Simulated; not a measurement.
Values are calculated unless marked as measured or tabulated.
Species: Fr25+. Configuration: [Kr] 4d10 4f14 5s2.

Code: a radial shooting solver on a logarithmic mesh with Libxc functionals. Model: scalar-relativistic Kohn-Sham, PBE, spin-polarised, spherical densities, finite nucleus; Fermi nuclear charge, rms radius 5.6951 fm.

Energy parts (eV):
part                       energy
total                  -652843.07
kinetic                 751878.96
electron-nucleus      -1598897.98
Hartree                 205154.22
exchange-correlation    -10978.26

Orbitals (lengths in bohr, moments of r in powers of bohr; <r^-3> diverges for s and p1/2; r(max) is where P^2 peaks):
orbital,occ.,eigenvalue (eV),r(max),<r^2>,<r^4>,<r^-3>
1s,2,-101974.0,0.008955,0.0003057,2.624e-07,-
2s,2,-19189.99,0.05253,0.004597,0.00003685,-
2p,6,-16331.70,0.04425,0.004002,0.00003188,37620
3s,2,-5209.591,0.1482,0.02942,0.001304,-
3p,6,-4403.007,0.1495,0.03093,0.001496,8951
3d,10,-3642.709,0.1219,0.02564,0.001147,1044
4s,2,-1725.596,0.3306,0.1365,0.02658,-
4p,6,-1459.227,0.3503,0.1564,0.03549,2319
4d,10,-1170.717,0.3534,0.1697,0.04393,246.1
4f,14,-857.9572,0.3092,0.1690,0.04947,54.56
5s,2,-783.4385,0.6706,0.5230,0.3712,-
5p,0,-689.3905,0.7264,0.6127,0.5115,689.8
6s,0,-455.4346,1.182,1.459,2.813,-

The highest occupied level is 5s at -783.44 eV. The density falls to 0.001 e/bohr^3 at r = 1.44 bohr. For comparison, the ionisation energy in NIST's Atomic Spectra Database is 810 eV (theoretical). In exact Kohn-Sham theory the highest level is minus the ionisation energy, but local and semilocal functionals leave it too shallow, through self-interaction and a potential that decays too fast; potentials with the right tail come closer. Summed over all electrons, <r^2> = 6.856 bohr^2, which gives a Langevin (diamagnetic) susceptibility term of -5.43 x 10^-6 cm^3/mol. The electron density at the nucleus is 4.461e+06 e/bohr^3 (large components only).

Beside tabulated values, note that scalar-relativistic runs lack spin-orbit coupling.

Timing: the run behind this needed 0.25 s of wall time on one thread (processor not recorded).
